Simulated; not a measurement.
```yaml
crystal:
  periodic: [true, true, true]
  atoms:
    - {symbol: C, position_ang: [-2.511508, 0.191346, 0.389993]}
    - {symbol: Si, position_ang: [-0.286717, -0.194189, -0.485739]}
    - {symbol: O, position_ang: [0.105419, -1.468751, -0.558312]}
    - {symbol: S, position_ang: [0.746216, 1.110947, 1.048818]}
    - {symbol: Si, position_ang: [2.414964, 1.107410, 0.006217]}
    - {symbol: H, position_ang: [-2.704380, 0.685747, 0.596615]}
    - {symbol: H, position_ang: [-2.969413, -0.830845, 0.017036]}
    - {symbol: H, position_ang: [-2.036550, -0.503986, 1.458968]}
    - {symbol: H, position_ang: [-0.551906, 0.021408, -2.028461]}
    - {symbol: H, position_ang: [0.022436, -2.063440, 0.361719]}
    - {symbol: H, position_ang: [3.222108, 1.702324, 0.237081]}
    - {symbol: H, position_ang: [2.839047, -0.225558, 0.187934]}
    - {symbol: H, position_ang: [2.180200, 0.763860, -1.749979]}
basis:
  gaussian: {orbitals: 6-31G}
total_charge: 1
magnetization: {spin_polarized: true, initial_magnetization: 1}
hamiltonian: {xc: {name: B97}}
```

```sh
$ dft run in.yaml --threads 4 --pin off --events-out ev --progress --plain --max-ram 10444MiB
```

Output, abridged:

```
Error: YAML parse error: error: line 2 column 3: crystal: missing field `lattice` (a structure is typed as `lattice` and `atoms`, a molecule's as `atoms` in Å alone, or read from a run's directory, `checkpoint`)
 --> <input>:2:3
1 | crystal:
2 |   periodic: [true, true, true]
3 |   atoms:
4 |     - {symbol: C, position_ang: [-2.511508, 0.191346, 0.389993]}
```

Q: Something in this input is off. What?

A: The molecule is marked periodic without a cell. The input was rejected before any iteration.
